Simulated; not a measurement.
Q: The table gives one normalised radial function P(r) = r R(r) of Hs4+ in [Hg] 5f14 6p4 6d4 7p2 (r in bohr). All-electron calculation, scalar-relativistic Kohn-Sham, r2SCAN, spin-polarised, spherical densities, finite nucleus; open shells are filled with parallel spins first (spin-orbit coupling, left out, can overturn this in heavy ions); meta-GGA in the generalised Kohn-Sham scheme; Fermi nuclear charge, rms radius 5.97 fm (estimated from 0.836 A^(1/3) + 0.57 fm). Program: a radial shooting solver on a logarithmic mesh with Libxc functionals.

r         P
0.001011   0.0000
0.001622   0.0000
0.002579   0.0000
0.004102   0.0000
0.006576   0.0001
0.01046    0.0005
0.01663    0.0027
0.02667    0.0129
0.04241    0.0532
0.06745    0.1808
0.1081     0.4601
0.172      0.7028
0.2735     0.3304
0.4385    -0.7523
0.6974    -1.2524
1.109     -0.7411
1.778     -0.1832
2.828     -0.0159
4.498     -0.0003
7.211     0.0000

Which n and l does it have? It may be an empty orbital.

A: n = 5, l = 3: the number of nodes gives n - l - 1 = 1, the rise at small r (about r^(l+1), flatter next to the nucleus through relativity) gives l, and the extent must fit the shell. The curve is that of 5f down; the table hardly tells the two spins apart. 5f down: eigenvalue -99.819 eV, 1 radial node at r = 0.321 bohr, <r> = 0.782 bohr, 90 % of the charge inside 1.18 bohr.

Timing: the run behind this took 0.38 s on one thread (processor not recorded).
